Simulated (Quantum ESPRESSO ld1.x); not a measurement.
Results of a calculation; reference values are marked as such.
Cf4+, configuration [Rn] 5f7.75 7p0.25 (fractional occupations, a model configuration).

Level of theory: Dirac Kohn-Sham, relativistic LDA (MacDonald-Vosko exchange, VWN5 correlation), spin-unpolarised, spherical densities, point nucleus; open shells fill j = l - 1/2 first (ld1.x of Quantum ESPRESSO 7.5).

Energy parts (hartree):
part                     energy
total                 -33003.48
kinetic                41935.22
electron-nucleus      -86542.66
Hartree                12038.38
exchange-correlation    -434.42

Orbitals (lengths in bohr, moments of r in powers of bohr; <r^-3> diverges for s and p1/2; r(max) is where P^2 peaks; r(90%) holds 90 % of the orbital's charge):
orbital	occ.	eigenvalue (hartree)	<r^-3>	r(90%)	r(max)	small-component weight
1s1/2	2	-4938.72	-	0.0232	0.007231	1.47e-01
2s1/2	2	-947.330	-	0.0817	0.04413	3.52e-02
2p1/2	2	-915.033	-	0.0704	0.03093	3.53e-02
2p3/2	4	-724.527	44050	0.0850	0.04064	2.90e-02
3s1/2	2	-245.396	-	0.198	0.1250	1.22e-02
3p1/2	2	-230.815	-	0.190	0.1153	1.21e-02
3p3/2	4	-186.119	11240	0.218	0.1344	1.03e-02
3d3/2	4	-163.837	2021	0.194	0.1027	1.02e-02
3d5/2	6	-155.069	1497	0.201	0.1077	9.75e-03
4s1/2	2	-66.0692	-	0.415	0.2771	4.54e-03
4p1/2	2	-59.3929	-	0.416	0.2725	4.43e-03
4p3/2	4	-47.3499	3074	0.469	0.3089	3.71e-03
4d3/2	4	-36.9581	526.2	0.472	0.2954	3.51e-03
4d5/2	6	-34.7862	378.4	0.487	0.3056	3.34e-03
4f5/2	6	-21.0243	97.43	0.482	0.2555	3.00e-03
4f7/2	8	-20.4261	90.39	0.490	0.2599	2.94e-03
5s1/2	2	-16.4522	-	0.833	0.5654	1.56e-03
5p1/2	2	-13.7331	-	0.866	0.5780	1.46e-03
5p3/2	4	-10.6419	785.4	0.980	0.6512	1.19e-03
5d3/2	4	-6.69291	114.9	1.10	0.6911	9.84e-04
5d5/2	6	-6.22814	81.18	1.13	0.7142	9.25e-04
6s1/2	2	-3.71513	-	1.80	1.177	4.00e-04
6p1/2	2	-2.87566	-	1.99	1.268	3.31e-04
6p3/2	4	-2.32661	134.5	2.30	1.457	2.50e-04
5f5/2	6	-1.90063	11.75	1.66	0.8497	5.19e-04
5f7/2	1.75	-1.83176	10.65	1.70	0.8659	4.97e-04
6d3/2	0	-1.35460	12.98	3.04	1.826	1.45e-04
6d5/2	0	-1.30263	9.104	3.14	1.897	1.35e-04
7s1/2	0	-1.25640	-	3.88	2.598	9.59e-05
7p1/2	0.25	-1.02785	-	4.38	2.924	7.82e-05
7p3/2	0	-0.91161	30.34	4.86	3.301	6.62e-05

The highest occupied level is 7p1/2 at -27.969 eV. The configuration is held as typed, so some empty levels lie below it. Summed over all electrons, <r^2> = 47.36 bohr^2, which gives a Langevin (diamagnetic) susceptibility term of -37.5 x 10^-6 cm^3/mol.

Timing: the calculation behind this took 1 s (wall time) on one thread of Intel Xeon at 2.6 GHz. The host was shared, so the time is rough.
